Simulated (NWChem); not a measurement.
```tsv
	SMILES	formula	geometry optimised at
A	[NH]=[Cr](=[O])([SH])[SH]	CrNH3S2O	B3LYP/6-31G* (spherical d)
B	[NH2][Ti]([OH])=[S]	TiNH3SO	PBE0/def2-SVP
C	N[SiH](F)F	SiNH3F2	PBE0/def2-SVP
D	C[Te]N	CH5NTe	PBE0/def2-SVP
```

### Question
Rank by dipole moment, lowest first, as NWChem gives it at PBE/def2-SVP; def2 core potentials past Kr. Flexible species stand in one conformer each, which need not be the lowest.

### Answer
A (1.24 D), D (2.00 D), C (2.72 D), B (3.52 D)
